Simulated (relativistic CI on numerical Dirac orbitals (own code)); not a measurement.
One change at a time: Fr XXII

Base calculation: Dirac-Coulomb-Breit CI, KLI orbitals optimised for each configuration, model QED, unscaled Slater integrals.

CI space (outside the closed core [Kr] 4d10): 4f¹⁴5s²5p⁴, 4f¹⁴5s5p⁵, 4f¹⁴5s²5p³5d, 4f¹⁴5p⁶, 4f¹⁴5s5p⁴5d, 4f¹⁴5s²5p³5f, 4f¹³5s²5p⁵, 4f¹⁴5s5p⁴5f, 4f¹⁴5s²5p³5g, 4f¹⁴5s²5p³6s, 4f¹⁴5p⁵5d, 4f¹⁴5s5p³5d², 4f¹⁴5s5p⁴5g, 4f¹⁴5s²5p²5d5f, 4f¹⁴5s²5p³6p, 4f¹³5s²5p⁴5d, 4f¹⁴5p⁵6s, 4f¹⁴5s5p⁴6s, 4f¹⁴5s²5p³6d, 4f¹⁴5s5p³5d6s, 4f¹⁴5s²5p²5f6s, 4f¹⁴5s²5p²5d², 4f¹⁴5s²5p5d³, 4f¹⁴5s5p²5d³, 4f¹⁴5s²5p5d²5f, 4f¹⁴5s5p²5d²5f, 4f¹⁴5p⁴5d², 4f¹⁴5p³5d³, 4f¹⁴5p³5d²5f, 4f¹³5p⁵5d², 4f¹⁴5s²5p²5d6s, 4f¹⁴5s²5p5d²6s, 4f¹⁴5s5p²5d²6s, 4f¹⁴5s²5p5d5f6s, 4f¹⁴5s5p²5d5f6s, 4f¹⁴5p⁵5f, 4f¹³5p⁶5f, 4f¹⁴5s²5p²6s², 4f¹⁴5s²5p5d6s², 4f¹⁴5s5p²5d6s², 4f¹⁴5s²5p5f6s², 4f¹⁴5s5p²5f6s². Double excitations out of closed p, d and f shells are left out; levels of such configurations are missing from the list, as are those of other unlisted configurations, and high levels can miss mixing partners. These lack a partner that the ground configuration has and come out too high: 4f¹³5s²5p⁴5d, 4f¹⁴5s²5p³5g, 4f¹⁴5s5p⁴5g, 4f¹⁴5s²5p³6p, 4f¹⁴5s²5p³6d.

Variants: (1) P86 correlation estimate; (2) Breit term removed; (3) one mean potential for all configurations. Shifts of the energy above 4f¹⁴5s²5p⁴ ³P2, in cm⁻¹, for the lowest level and the first level of each name with at least 55 % of one term (blank where a level changes its place among those of its configuration and J or its character, or is not in the variant):

```csv
Level,Base,Δ(1),Δ(2),Δ(3)
4f¹⁴5s²5p⁴ ³P2,0,0,0,0
4f¹⁴5s²5p⁴ ¹S0,40817,+2,+8,-13
4f¹⁴5s²5p⁴ ³P1,346905,+7,+3703,-123
4f¹⁴5s²5p⁴ ¹D2,367495,+11,+3771,-115
4f¹⁴5s²5p³5d ³P°0,699194,+1755,+1365,-353
4f¹⁴5s²5p⁴ ³P0,731534,+21,+7427,-247
4f¹⁴5s²5p³5d ³G°5,1112182,+1768,+6597,-258
4f¹⁴5s5p⁵ ³P°0,1202322,+1251,+5491,-60
4f¹³5s²5p⁵ ³F4,1306441,+3557,-5802,+16552
4f¹³5s²5p⁵ ³G5,1316427,+3557,-5748,+16388
4f¹³5s²5p⁵ ¹D2,1333322,+3556,-6022,+16411
4f¹³5s²5p⁵ ³D1,1388947,+3555,-3823,+17467
```

At this charge energies of transitions that change n are usually good to better than 1 %, and those within a shell (Δn = 0) to a few per cent.

Ionisation energy from the two ground configurations alone: base 569.762 eV; P86 correlation estimate 571.399 eV; Breit term removed 570.265 eV. The NIST ASD value (theoretical) is 590 eV. The gap of more than 2 % comes from missing correlation, or from a tabulated value that is itself an estimate.

LS names give the leading component of a level, which can be under half, so a name can repeat, a term be missing and a line seem to break the LS rules.

Cost: 4 timed runs behind this needed 16 to 19 s of wall time each, on one thread of Arm Neoverse V1. The hosts were shared, so the times are rough.
